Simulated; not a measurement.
Kinetic energies: the exact non-interacting value of the Kohn-Sham orbitals and orbital-free approximations, in hartree. Species: Al+ [Ne] 3s2; As [Ar] 3d10 4s2 4p3; Ge3+ [Ar] 3d10 4s1; Tc [Kr] 4d5 5s2; Bh [Rn] 5f14 6d5 7s2. Calculated with a radial shooting solver on a logarithmic mesh with Libxc functionals: non-relativistic Kohn-Sham, exchange-only LDA, spin-polarised, spherical densities, point nucleus. Every spin shell is full or empty, so the densities are truly spherical. Functionals are evaluated on that one density, not self-consistently.

| functional | Al+ | As | Ge3+ | Tc | Bh |
|---|---|---|---|---|---|
| exact | 240.166 | 2229.65 | 2068.97 | 4198.37 | 36715.9 |
| Thomas-Fermi | 221.56 | 2093.7 | 1940.9 | 3966.0 | 35177 |
| TF + vW/9 | 238.81 | 2211.9 | 2051.9 | 4169.6 | 36486 |
| LC94 | 240.39 | 2228.9 | 2067.6 | 4201.3 | 36731 |
| revAPBEK | 241.69 | 2235.8 | 2074.2 | 4212.1 | 36779 |
| Perdew 92 | 238.85 | 2212.1 | 2052.1 | 4170.0 | 36488 |
| Thakkar | 240.06 | 2218.1 | 2057.8 | 4176.7 | 36404 |
| Pearson | 235.69 | 2203.5 | 2043.6 | 4157.9 | 36441 |
| DePristo-Kress | 240.02 | 2226.7 | 2065.6 | 4195.4 | 36643 |

Time and hardware: 5 timed runs behind this took 0.13 to 0.43 s of wall time each (median 0.19 s), on one thread (processor not recorded).
